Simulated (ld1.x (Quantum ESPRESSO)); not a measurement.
Building the PAW potential for Ru (PBE, fully relativistic).

Input for ld1.x (Quantum ESPRESSO) 7.5:

```
&input
   title='Ru', zed=44., rel=2, dft='PBE', iswitch=3,
   config='[Kr] 4d7 5s0.75 5p0.25', rel_dist='average',
   nld=5, rlderiv=2.00, eminld=-8.0, emaxld=5.0, deld=0.04
 /
 &inputp
   pseudotype=3, lpaw=.true., tm=.true., lloc=-2, rcloc=1.30,
   nlcc=.false.,
   which_augfun='PSQ', rmatch_augfun_nc=.true.,
   file_pseudopw='Ru.UPF', file_wfcaegen='ae.wfc', file_wfcncgen='nc.wfc', file_beta='beta', file_chi='chi', file_wfcusgen='us.wfc'
 /
6
4S  1  0   2.00   0.00  1.50  1.85  0.0
5S  2  0   0.75   0.00  1.50  1.85  0.0
4P  2  1   6.00   0.00  1.50  1.60  0.0
5P  3  1   0.25   0.00  1.50  1.60  0.0
4D  3  2   7.00   0.00  1.50  1.80  0.0
4D  3  2   0.00   0.15  1.50  1.80  0.0
 &test
   configts(1)='4s2 4p6 4d7 5s0.75 5p0.25'
 /
```

Command:

```bash
ld1.x < Ru.in > Ru.out
```

The program printed (shortened: banner, matrices, multipoles, cross overlaps and the repeated all-electron block are left out):

```
Program LD1 v.7.5
     --------------------------- All-electron run ----------------------------

     Ru
     dirac relativistic calculation

     atomic number is 44.00
     dft =PBE   lsd =0 sic =0 latt =0  beta=0.20 tr2=1.0E-14
     Exchange-correlation= PBE
                           (   1   4   3   4   0   0   0)
     mesh =1233 r(mesh) = 101.06970 a.u. xmin = -7.00 dx = 0.01250
     1 Ry =  13.60569312 eV, c = 137.03599908

     n l j   nl                  e(Ry)          e(Ha)          e(eV)
     Spin orbit split results
     1 0 0.5 1S 1( 2.00)     -1611.5741      -805.7871    -21926.5833
     2 0 0.5 2S 1( 2.00)      -231.6843      -115.8421     -3152.2251
     2 1 0.5 2P 1( 2.00)      -214.0756      -107.0378     -2912.6469
     2 1 1.5 2P 1( 4.00)      -204.4528      -102.2264     -2781.7217
     3 0 0.5 3S 1( 2.00)       -40.8278       -20.4139      -555.4905
     3 1 0.5 3P 1( 2.00)       -33.9976       -16.9988      -462.5608
     3 1 1.5 3P 1( 4.00)       -32.3649       -16.1825      -440.3472
     4 0 0.5 4S 1( 2.00)        -5.6424        -2.8212       -76.7682
     4 1 0.5 4P 1( 2.00)        -3.6128        -1.8064       -49.1552
     4 1 1.5 4P 1( 4.00)        -3.3646        -1.6823       -45.7778
     3 2 1.5 3D 1( 4.00)       -20.2792       -10.1396      -275.9129
     3 2 2.5 3D 1( 6.00)       -19.9612        -9.9806      -271.5853
     4 2 1.5 4D 1( 2.80)        -0.4282        -0.2141        -5.8257
     4 2 2.5 4D 1( 4.20)        -0.4044        -0.2022        -5.5025
     5 0 0.5 5S 1( 0.75)        -0.3339        -0.1670        -4.5430
     5 1 0.5 5P 1( 0.08)        -0.0904        -0.0452        -1.2295
     5 1 1.5 5P 1( 0.17)        -0.0826        -0.0413        -1.1244
     Averaged results
     1 0     1S 1( 2.00)     -1611.5741      -805.7871    -21926.5833
     2 0     2S 1( 2.00)      -231.6843      -115.8421     -3152.2251
     2 1     2P 1( 6.00)      -207.6604      -103.8302     -2825.3635
     3 0     3S 1( 2.00)       -40.8278       -20.4139      -555.4905
     3 1     3P 1( 6.00)       -32.9091       -16.4546      -447.7518
     4 0     4S 1( 2.00)        -5.6424        -2.8212       -76.7682
     4 1     4P 1( 6.00)        -3.4473        -1.7237       -46.9036
     3 2     3D 1(10.00)       -20.0884       -10.0442      -273.3164
     4 2     4D 1( 7.00)        -0.4139        -0.2070        -5.6318
     5 0     5S 1( 0.75)        -0.3339        -0.1670        -4.5430
     5 1     5P 1( 0.25)        -0.0852        -0.0426        -1.1595

     final scf error:  5.3E-15 reached in  27 iterations

     Etot =   -9063.024353 Ry,   -4531.512177 Ha, -123308.728115 eV

     Ekin =    9431.278655 Ry,    4715.639328 Ha,  128319.083141 eV
     Encl =  -21923.620916 Ry,  -10961.810458 Ha, -298286.058323 eV
     Eh   =    3696.592276 Ry,    1848.296138 Ha,   50294.700105 eV
     Exc  =    -267.274369 Ry,    -133.637184 Ha,   -3636.453038 eV

     normalization and overlap integrals

     s(1S/1S) =  1.000000  <r> =   0.0334  <r2> =    0.0015  r(max) =   0.0216
     s(2S/2S) =  1.000000  <r> =   0.1453  <r2> =    0.0250  r(max) =   0.1229
     s(2P/2P) =  1.000000  <r> =   0.1236  <r2> =    0.0188  r(max) =   0.0957
     s(2P/2P) =  1.000000  <r> =   0.1284  <r2> =    0.0201  r(max) =   0.0993
     s(3S/3S) =  1.000000  <r> =   0.4024  <r2> =    0.1855  r(max) =   0.3600
     s(3P/3P) =  1.000000  <r> =   0.3956  <r2> =    0.1822  r(max) =   0.3467
     s(3P/3P) =  1.000000  <r> =   0.4063  <r2> =    0.1920  r(max) =   0.3600
     s(4S/4S) =  1.000000  <r> =   1.0191  <r2> =    1.1778  r(max) =   0.9193
     s(4P/4P) =  1.000000  <r> =   1.1076  <r2> =    1.4079  r(max) =   0.9664
     s(4P/4P) =  1.000000  <r> =   1.1388  <r2> =    1.4889  r(max) =   0.9909
     s(3D/3D) =  1.000000  <r> =   0.3821  <r2> =    0.1750  r(max) =   0.2984
     s(3D/3D) =  1.000000  <r> =   0.3856  <r2> =    0.1780  r(max) =   0.3022
     s(4D/4D) =  1.000000  <r> =   1.6776  <r2> =    3.5216  r(max) =   1.2102
     s(4D/4D) =  1.000000  <r> =   1.7054  <r2> =    3.6491  r(max) =   1.2255
     s(5S/5S) =  1.000000  <r> =   3.3622  <r2> =   13.1077  r(max) =   2.7273
     s(5P/5P) =  1.000000  <r> =   5.1553  <r2> =   32.0510  r(max) =   3.8221
     s(5P/5P) =  1.000000  <r> =   5.3787  <r2> =   34.8868  r(max) =   3.9682

     ------------------------ End of All-electron run ------------------------

     --------------------- Generating PAW atomic setup --------------------

      Generating local potential from pseudized AE potential:
      Matching radius rcloc =   1.3000
      Enforcing V''(0)=0 (lloc=-2)

      Local pseudo, rcloc= 1.304 Estimated cut-off energy=    18.64 Ry

      Computing core charge for PAW:

       r > 0.66 : true rho core
       r < 0.66 : rho core = a sin(br)/r    a=  33.56  b=   4.08

      Integrated core pseudo-charge :   6.95

     Fully relativistic calculation: |psi|^2

     Wfc 4S LC norm =  0.99965359 SC norm =  0.00034614 missing  0.00000028
     Speed at rcutus      0.577 a.u.,  v/c =  0.004208,  (v/c)^2 = -0.00001771

     Wfc 5S LC norm =  0.99996692 SC norm =  0.00003032 missing  0.00000276
     Speed at rcutus      0.585 a.u.,  v/c =  0.004266,  (v/c)^2 =  0.00001820

     Wfc 4P LC norm =  0.99970521 SC norm =  0.00029453 missing  0.00000025
     Speed at rcutus      0.390 a.u.,  v/c =  0.002844,  (v/c)^2 = -0.00000809

     Wfc 4P LC norm =  0.99971883 SC norm =  0.00028013 missing  0.00000105
     Speed at rcutus      0.258 a.u.,  v/c =  0.001884,  (v/c)^2 = -0.00000355

     Wfc 5P LC norm =  0.99998678 SC norm =  0.00001196 missing  0.00000126
     Speed at rcutus      0.162 a.u.,  v/c =  0.001183,  (v/c)^2 =  0.00000140

     Wfc 5P LC norm =  0.99998797 SC norm =  0.00000921 missing  0.00000282
     Speed at rcutus      0.122 a.u.,  v/c =  0.000894,  (v/c)^2 =  0.00000080

     Wfc 4D LC norm =  0.99985445 SC norm =  0.00014551 missing  0.00000005
     Speed at rcutus      0.906 a.u.,  v/c =  0.006608,  (v/c)^2 =  0.00004367

     Wfc 4D LC norm =  0.99985822 SC norm =  0.00013478 missing  0.00000700
     Speed at rcutus      0.914 a.u.,  v/c =  0.006672,  (v/c)^2 =  0.00004452
      Wfc-us  4S rcutus= 1.851  Estimated cut-off energy=    16.52 Ry
      Wfc-us  5S rcutus= 1.851  Estimated cut-off energy=    33.68 Ry
      Wfc-us  4P rcutus= 1.593  Estimated cut-off energy=    32.98 Ry
      Wfc-us  4P rcutus= 1.593  Estimated cut-off energy=    32.80 Ry
      Wfc-us  5P rcutus= 1.593  Estimated cut-off energy=    58.31 Ry
      Wfc-us  5P rcutus= 1.593  Estimated cut-off energy=    56.62 Ry
      Wfc-us  4D rcutus= 1.805  Estimated cut-off energy=    35.32 Ry
      Wfc-us  4D rcutus= 1.805  Estimated cut-off energy=    35.28 Ry
      Wfc-us  4D rcutus= 1.805  Estimated cut-off energy=    37.98 Ry
      Wfc-us  4D rcutus= 1.805  Estimated cut-off energy=    37.72 Ry

     Required augmentation: PSQ   radius:    1.850000

     Q pseudized with Bessel functions
     Expected ecutrho=     206.7935 due to l1=  2   l2=  2

     Estimated PAW energy = -431.457945 Ryd

     ------------------- End of pseudopotential generation -------------------

     Computing logarithmic derivative in   2.00788
     Computing logarithmic derivative in   2.00788
     Computing the partial wave expansion
     R is outside the sphere for l=    0 j= 0.50
     R is outside the sphere for l=    0 j= 0.50
     R is outside the sphere for l=    1 j= 0.50
     R is outside the sphere for l=    1 j= 0.50
     R is outside the sphere for l=    1 j= 1.50
     R is outside the sphere for l=    1 j= 1.50
     R is outside the sphere for l=    2 j= 1.50
     R is outside the sphere for l=    2 j= 1.50
     R is outside the sphere for l=    2 j= 2.50
     R is outside the sphere for l=    2 j= 2.50

     ---------------------- Testing the pseudopotential ----------------------

     Ru
     dirac relativistic calculation

     atomic number is 44.00   valence charge is 16.00
     dft = SLA  PW   PBX  PBC   lsd =0 sic =0 latt =0  beta=0.20 tr2=1.0E-14
     mesh =1233 r(mesh) = 101.06970 xmin = -7.00 dx = 0.01250

     n l  j  nl             e AE (Ry)       e PS (Ry)    De AE-PS (Ry)
     1 0 0.5 4S   1( 2.00)       -5.64236       -5.64237        0.00001
     2 1 0.5 4P   1( 2.00)       -3.61284       -3.61285        0.00001
     2 1 1.5 4P   1( 4.00)       -3.36460       -3.36461        0.00001
     3 2 1.5 4D   1( 2.80)       -0.42818       -0.42818        0.00001
     3 2 2.5 4D   1( 4.20)       -0.40443       -0.40444        0.00001
     2 0 0.5 5S   1( 0.75)       -0.33390       -0.33391        0.00000
     3 1 0.5 5P   1( 0.08)       -0.09036       -0.09036       -0.00000
     3 1 1.5 5P   1( 0.17)       -0.08264       -0.08265        0.00000

     eps = 6.5E-15  iter = 11

     Etot =   -9063.024353 Ry,   -4531.512177 Ha, -123308.728115 eV
     Etotps =  -431.457956 Ry,    -215.728978 Ha,   -5870.284549 eV

     Ekin =     263.039602 Ry,     131.519801 Ha,    3578.836109 eV
     Encl =    -588.007129 Ry,    -294.003564 Ha,   -8000.244550 eV
     Ehrt =     160.783974 Ry,      80.391987 Ha,    2187.577412 eV
     Ecxc =    -267.274404 Ry,    -133.637202 Ha,   -3636.453520 eV

     ---------------------- End of pseudopotential test ----------------------
```

Generation and configuration tests took about 5 s on one core of a shared server CPU.
